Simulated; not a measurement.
Reaction (ligand exchange at a B–S bond): `B[S][Al]([F])[F]` + `[SiH3][GaH][SH]` → `B[S][GaH][SiH3]` + `[F][Al]([F])[SH]`

Program: an electronic-structure code. Geometries: PBE0-D4/def2-TZVP. ΔE: electronic, gas phase. CBS: MP2 limit from def2 TZ/QZ plus the TZ coupled-cluster correction, frozen cores. Functionals use def2-TZVPP. B3LYP here is the variant with VWN-RPA as its local correlation; programs differ in this. For Ga outer-core shells are correlated without core-valence functions, which leaves a few kJ/mol of doubt a bond. Scalar relativity is left out up to krypton. One conformer a species, not always the lowest. Close contacts that the SMILES don't draw, and that count in the energies: H···Al 1.92 Å in `B[S][Al]([F])[F]`.

```json
{"level": "BLYP-D4", "ΔE (kcal/mol)": "1.0", "difference from CCSD(T)/CBS": "-2.2"}
{"level": "B97M-V", "ΔE (kcal/mol)": "4.2", "difference from CCSD(T)/CBS": "1.0"}
{"level": "CAM-B3LYP-D4", "ΔE (kcal/mol)": "1.5", "difference from CCSD(T)/CBS": "-1.7"}
{"level": "PBE-QIDH", "ΔE (kcal/mol)": "3.4", "difference from CCSD(T)/CBS": "0.2"}
{"level": "PBE", "ΔE (kcal/mol)": "4.4", "difference from CCSD(T)/CBS": "1.2"}
{"level": "r2SCAN", "ΔE (kcal/mol)": "4.9", "difference from CCSD(T)/CBS": "1.7"}
{"level": "B3LYP", "ΔE (kcal/mol)": "1.8", "difference from CCSD(T)/CBS": "-1.4"}
{"level": "CAM-B3LYP", "ΔE (kcal/mol)": "2.0", "difference from CCSD(T)/CBS": "-1.2"}
{"level": "LC-ωPBE", "ΔE (kcal/mol)": "3.8", "difference from CCSD(T)/CBS": "0.6"}
{"level": "RPA@PBE/def2-TZVPP", "ΔE (kcal/mol)": "2.8", "difference from CCSD(T)/CBS": "-0.4"}
{"level": "MP2/def2-SVP", "ΔE (kcal/mol)": "5.1", "difference from CCSD(T)/CBS": "1.9"}
{"level": "MP2/def2-TZVPP", "ΔE (kcal/mol)": "2.6", "difference from CCSD(T)/CBS": "-0.6"}
{"level": "CCSD(T)/def2-TZVPP", "ΔE (kcal/mol)": "2.7", "difference from CCSD(T)/CBS": "-0.5"}
{"level": "HF/def2-QZVPP", "ΔE (kcal/mol)": "-1.5", "difference from CCSD(T)/CBS": "-4.7"}
{"level": "SCS-MP2/def2-QZVPP", "ΔE (kcal/mol)": "2.2", "difference from CCSD(T)/CBS": "-1.0"}
{"level": "MP2/CBS(def2)", "ΔE (kcal/mol)": "3.1", "difference from CCSD(T)/CBS": "-0.1"}
{"level": "CCSD(T)/CBS", "ΔE (kcal/mol)": "3.2", "difference from CCSD(T)/CBS": "0"}
```

Q: What do rigid-rotor, harmonic-oscillator terms from PBE0-D4/def2-TZVP frequencies (298.15 K, 1 bar) make of the CCSD(T)/CBS value? (Best estimate.)

A: Computed: ΔZPE = -0.4 kcal/mol, ΔH = +3.1 kcal/mol, ΔS = 6 J/(mol·K), ΔG = +2.7 kcal/mol. Modes under 50 cm⁻¹ make the entropy rough.

Largest T1 diagnostic among the species: 0.015.

Leaving LDA and LC-ωPBE aside and taking each functional with its dispersion term where it has one, the values, not all of them listed here, spread over 4.4 kcal/mol, from BHLYP-D4 to r2SCAN-D4. LDA lies +1.9 kcal/mol from PBE without D4. At CCSD(T), def2-SVP lies +2.3 kcal/mol from the extrapolated value and def2-TZVPP −0.5 kcal/mol. From BLYP to BHLYP (50 % exact exchange), in def2-TZVPP and without D4, ΔE moves by −0.7 kcal/mol.

CCSD(T)/CBS has its own doubt, a few kJ/mol and more with outer-core shells, so smaller differences from it don't rank the levels.

Wall-clock times of runs on species here (5 to 10 atoms): BLYP-D4/def2-TZVPP single point (4 runs), 0.75 to 4 s each on 2 threads; PBE0-D4/def2-TZVPP single point (4 runs), 1.1 to 6 s each on 2 threads; CAM-B3LYP-D4/def2-TZVPP single point (4 runs), 1.2 to 8.5 s each on 2 threads; B3LYP-D4/def2-TZVPP single point (4 runs), 1.4 to 9.5 s each on 2 threads; PBE0-D4/def2-TZVP relaxation (4 runs), 10 to 70 s each on 2 threads, plus one NVIDIA H100 GPU for one of the runs; PBE0-D4/def2-TZVP vibrational analysis (4 runs), 26 s to 2.4 min each on 2 threads, plus one NVIDIA H100 GPU for one of the runs. They ran on various AMD EPYC and Intel Xeon processors (where recorded). Some hosts and some GPUs were shared, so the times are rough. The program was a development build.
